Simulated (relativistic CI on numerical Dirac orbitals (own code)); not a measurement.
# Inner-shell lines of At LXXV

These numbers are calculated, not measured: Dirac-Coulomb-Breit CI, separate exchange-only KLI orbitals for each configuration, model QED (radiative potential, 1s self-energy scaled to tabulated hydrogen-like ionisation energies), valence Slater integrals scaled by 0.9 (own radial code, finite nucleus).

Configurations in the expansion (outside the closed core 1s2 2p6): 2s²3s, 2s3s3p, 2s3s4p, 2s²3p, 2s3p4p, 2s3p². Levels of other configurations are missing.

The table holds the strongest lines. The upper levels have an inner-shell vacancy. Auger decay, open to those above the ionisation limit, is not computed, and radiative decays to configurations outside the model are missing too. Absolute energies can be off by a few tenths of a per cent, and at this charge the scaling can make term splittings too narrow, so close lines can change order. LS names give the leading component, which can be well under half, for lower levels too. Brackets number the levels in order of energy.

```tsv
E (eV)	Upper	Lower	A (s⁻¹)	gA (s⁻¹)
14408.0	2s3s3p ⁴P°3/2 [5]	2s²3s ²S1/2 [1]	7.31e+14	2.92e+15
14408.2	2s3p² ⁴P3/2 [12]	2s²3p ²P°3/2 [3]	4.02e+14	1.61e+15
14414.9	2s3p² ²P1/2 [13]	2s²3p ²P°3/2 [3]	7.81e+14	1.56e+15
14417.0	2s3p² ⁴P1/2 [7]	2s²3p ²P°1/2 [2]	1.17e+15	2.34e+15
14418.2	2s3p² ²D5/2 [14]	2s²3p ²P°3/2 [3]	7.68e+14	4.61e+15
14424.9	2s3p² ²D3/2 [15]	2s²3p ²P°3/2 [3]	3.88e+14	1.55e+15
14445.1	2s3s3p ²P°1/2 [6]	2s²3s ²S1/2 [1]	5.46e+14	1.09e+15
15142.8	2s3p² ²P1/2 [13]	2s²3p ²P°1/2 [2]	9.20e+14	1.84e+15
15145.4	2s3s3p ²P°3/2 [9]	2s²3s ²S1/2 [1]	8.82e+14	3.53e+15
15149.3	2s3p² ⁴P5/2 [16]	2s²3p ²P°3/2 [3]	2.37e+14	1.42e+15
15152.7	2s3p² ²D3/2 [15]	2s²3p ²P°1/2 [2]	8.84e+14	3.54e+15
15157.8	2s3p² ²P3/2 [17]	2s²3p ²P°3/2 [3]	1.36e+15	5.43e+15
15171.9	2s3s3p ²P°1/2 [10]	2s²3s ²S1/2 [1]	8.27e+14	1.65e+15
15176.6	2s3p² ²S1/2 [18]	2s²3p ²P°3/2 [3]	6.88e+14	1.38e+15
18895.1	2s3p4p ⁴D3/2 [22]	2s²3p ²P°1/2 [2]	2.89e+14	1.16e+15
18912.8	2s3s4p ⁴P°3/2 [20]	2s²3s ²S1/2 [1]	3.08e+14	1.23e+15
18915.4	2s3p4p ²D5/2 [34]	2s²3p ²P°3/2 [3]	2.97e+14	1.78e+15
19206.0	2s3p4p ²D3/2 [32]	2s²3p ²P°1/2 [2]	4.08e+14	1.63e+15
19214.2	2s3s4p ²P°3/2 [26]	2s²3s ²S1/2 [1]	2.77e+14	1.11e+15
19214.7	2s3p4p ²D5/2 [40]	2s²3p ²P°3/2 [3]	3.99e+14	2.39e+15
```

Run time: the calculation behind this took 0.58 s of wall time on one thread (processor not recorded).
